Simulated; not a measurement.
Geometry (Å), basis def2-TZVPD:
```xyz
3

Be    -0.28147     0.00597     0.16615
H      0.98410    -0.59325     0.40209
H      0.14180     0.56936    -1.06667
```

Output of a run of the program:

```
WARN dft: RAYON_NUM_THREADS=1 ignored (pool sized by the plan → 1); use --threads N
Functional definition: B2GP-PLYP
integrals: 0.01 GiB planned
329 factors; integrals over basis functions are off by at most 3.8e-4 eV
mean field: 0.08 GiB planned
mean field evaluation 1: about -419.7879 eV, gradient 6.0e0 eV
mean field evaluation 2: about -419.7886 eV, gradient 6.0e0 eV
mean field evaluation 4: about -420.1112 eV, gradient 3.5e-1 eV
mean field evaluation 8: about -420.1137 eV, gradient 4.6e-3 eV
mean field evaluation 16: about -420.1137 eV, gradient 1.3e-6 eV
mean field -420.11372890 eV, -15.4388947737 hartree, gradient 1.3e-6 eV, S^2 0.771991; 0 other end points of the search recorded, 0 dependent functions left out
1 core orbitals not correlated
reference -420.11381550 eV, -15.4388979563 hartree; 2, 1 occupied and 37, 38 virtual orbitals, 329 factors
second order -1.01410631 eV of doubles, -0.00000000 eV of singles
Total energy: -420.47889377 eV, -15.4523143353 hartree
```

### Question
Write an input that produces this run.

### Answer
This is not unique; one that fits is 
Input:
```yaml
crystal:
  periodic: [false, false, false]
  atoms:
    - {symbol: Be, position_ang: [-0.28147422, 0.00597278, 0.16614737]}
    - {symbol: H, position_ang: [0.98409984, -0.59325155, 0.40208507]}
    - {symbol: H, position_ang: [0.14179705, 0.56936044, -1.06667454]}
basis:
  gaussian:
    orbitals: def2-TZVPD
hamiltonian:
  xc: {name: B2GP-PLYP}
total_charge: 1
magnetization: {spin_polarized: true, initial_magnetization: 1}
correlation: {electrons: outside_noble_gas}
```
